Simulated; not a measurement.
Basis sets compared for HfCp2(CN)2 (C₁₂H₁₀HfN₂). Charge 0, multiplicity 1. Geometry PBE-D4/def2-SVP. The program on 2 threads of AMD EPYC 7R13 on a shared host and a share (18 GiB) of an NVIDIA H100 80GB HBM3; times are rough, and most runs start from earlier orbitals.

```xyz
25

Hf   -0.250    0.030    0.323
C     0.506    1.319   -1.692
C     0.516    2.240   -0.604
C    -0.836    2.441   -0.183
C    -1.678    1.641   -1.007
C    -0.848    0.932   -1.931
H     1.383    0.976   -2.254
H     1.402    2.711   -0.159
H    -1.159    3.086    0.642
H    -2.769    1.566   -0.936
H    -1.198    0.233   -2.701
C     0.994   -1.787   -0.848
C     0.078   -2.460    0.011
C     0.451   -2.177    1.360
C     1.614   -1.352    1.337
C     1.943   -1.095   -0.027
H     0.989   -1.818   -1.945
H    -0.777   -3.070   -0.303
H    -0.078   -2.521    2.258
H     2.145   -0.966    2.214
H     2.796   -0.503   -0.381
C     0.153    1.025    2.284
N     0.351    1.556    3.319
C    -2.321   -0.783    0.544
N    -3.408   -1.223    0.680
```

In the def2 sets Hf takes a core potential; there is no spin–orbit coupling. Single mean-field runs in def2-TZVP are fitted with def2-universal-jkfit.

Binding counts from free atoms (Hf triplet, C triplet, H doublet, N quartet) in the same basis, without a counterpoise term.

| level | functions | energy (Eh) | HOMO (eV) | LUMO (eV) | binding per atom (eV) | wall time |
| --- | --- | --- | --- | --- | --- | --- |
| PBE-D4/def2-SVP | 278 | -619.7952 | -6.75 | -3.53 | 5.44 | 2.6 s |
| PBE0-D4/def2-SVP | 278 | -619.8020 | -7.82 | -2.77 | 5.31 | 2.3 s |

Estimate the rows for PBE-D4/def2-TZVP (with forces), PBE0-D4/def2-TZVP.


```json
{"level": "PBE-D4/def2-TZVP (with forces)", "functions": "534", "energy (Eh)": "-620.4275", "HOMO (eV)": "-6.76", "LUMO (eV)": "-3.59", "binding per atom (eV)": "5.38", "wall time": "4.1 s"}
{"level": "PBE0-D4/def2-TZVP", "functions": "534", "energy (Eh)": "-620.4319", "HOMO (eV)": "-7.78", "LUMO (eV)": "-2.78", "binding per atom (eV)": "5.25", "wall time": "2.6 s"}
```
